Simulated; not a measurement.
Species: neutral astatine. Configuration: [Hg] 6p5.

Method: non-relativistic Kohn-Sham, LB94 model potential, spin-polarised, spherical densities, point nucleus; open shells are filled with parallel spins first (spin-orbit coupling, left out, can overturn this in heavy ions); relativity is left out, which matters for an element this heavy; computed with a radial shooting solver on a logarithmic mesh with Libxc functionals.

Energy parts (Ry):
kinetic: 42620.4745
electron-nucleus: -101263.0247
Hartree: 16870.6989
(The LB94 potential has no energy functional, so no total or exchange-correlation energy is given.)

Orbitals (lengths in bohr, moments of r in powers of bohr):
orbital,occ.,eigenvalue (Ry),<r>
1s down,1,-6274.906,0.01779
1s up,1,-6274.906,0.01779
2s up,1,-1068.380,0.07466
2s down,1,-1068.379,0.07466
2p up,3,-1030.967,0.06300
2p down,3,-1030.965,0.06300
3s up,1,-260.1307,0.1871
3s down,1,-260.1299,0.1871
3p up,3,-242.0175,0.1778
3p down,3,-242.0165,0.1778
3d up,5,-208.0722,0.1546
3d down,5,-208.0714,0.1546
4s up,1,-60.66537,0.4070
4s down,1,-60.66453,0.4070
4p up,3,-52.56812,0.4084
4p down,3,-52.56733,0.4084
4d up,5,-37.54405,0.4092
4d down,5,-37.54341,0.4092
4f up,7,-17.01931,0.4081
4f down,7,-17.01866,0.4081
5s up,1,-11.40463,0.8787
5s down,1,-11.40247,0.8789
5p up,3,-8.54395,0.9322
5p down,3,-8.54316,0.9327
5d down,5,-3.76736,1.100
5d up,5,-3.76347,1.099
6s down,1,-1.44854,2.151
6s up,1,-1.44633,2.165
6p up,3,-0.81438,2.646
6p down,2,-0.80734,2.625

The highest occupied level is 6p down at -10.984 eV. Summed over all electrons, <r^2> = 78.57 bohr^2, which gives a Langevin (diamagnetic) susceptibility term of -62.2 x 10^-6 cm^3/mol.

The calculation behind this took 6.7 s of wall time on one thread (processor not recorded).
